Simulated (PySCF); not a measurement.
These compounds are isomers of formula C5H12OSi3.

A. SMILES C1[Si@H]([SiH2]C#C)C[C@H]1O[SiH3]
B. `CC(=O)C1=C[SiH2]C1([SiH3])[SiH3]`
C. SMILES [SiH3]C([SiH3])([SiH3])c1ccco1

Spectrum 1. 1H NMR (500 MHz, computed): δ 7.35 (m, 1H), 6.68 (m, 1H), 6.39 (m, 1H), 4.19 (s, 9H). 13C{1H} NMR (computed): δ 160.5 (C), 144.8 (CH), 119.6 (CH), 112.4 (CH), -2.8 (C).

Spectrum 2. 1H NMR (500 MHz, computed): δ 4.85 (s, 3H), 4.70 (m, 1H), 4.65 (m, 1H), 4.36 (m, 2H), 2.04 (m, 2H), 1.99 (t, 1H), 1.94 (m, 2H). 13C{1H} NMR (computed): δ 106.3 (CH), 83.7 (C), 71.2 (CH), 23.9 (CH2).

Spectrum 3. 1H NMR (500 MHz, computed): δ 6.71 (t, 1H), 4.78 (m, 2H), 4.16 (s, 6H), 2.48 (s, 3H). 13C{1H} NMR (computed): δ 200.3 (C), 173.2 (C), 143.3 (CH), 28.3 (CH3), 11.1 (C).

[PySCF: GFN2-xTB geometry; shieldings: GIAO PBE0/pcSseg-1; no solvent model; rapidly exchanging positions averaged; non-relativistic Hamiltonian; one computed conformer]

δ = σ(ref) − σ, references computed at the same level: TMS for 1H (σref 31.72) and 13C (σref 186.93). Where no couplings were computed, multiplicities follow the n + 1 count of equivalent neighbours, and m marks all less simple cases (inequivalent or close neighbours, rings, F or P nearby). Shifts are as computed. Against solution values, carbons near 30 ppm lie about +3 ppm off and those near 130 ppm about +5 ppm. Of 1211 compounds with measured shifts, 218 miss one by over three times the rms of a fit or turn the order of signals round; such compounds aren't used in these exercises.

**Question.** Which spectrum belongs to which compound?

**Answer.** 1–C, 2–A, 3–B.

- Spectrum 1 (C): 5 13C signals; δC -2.8 is a fully substituted sp3 carbon bonded to 3 Si, on an aromatic ring; δH 7.35 is the hydrogen on an aromatic CH next to the ring oxygen.
- Spectrum 2 (A): 4 13C signals; δC 83.7 is an alkyne carbon; δC 71.2 is an sp3 CH bonded to O.
- Spectrum 3 (B): 5 13C signals; δC 200.3 is a ketone carbonyl carbon; δC 143.3 is a β carbon of a C=C–C=O unit.

Cost: 3 timed runs behind this (PBE0/pcSseg-1 NMR shielding; inputs of 21 atoms) took 63 s to 2.7 min of wall time each, on one thread of various Arm Neoverse and Intel Xeon processors. The hosts were shared with other jobs, which can slow a run.
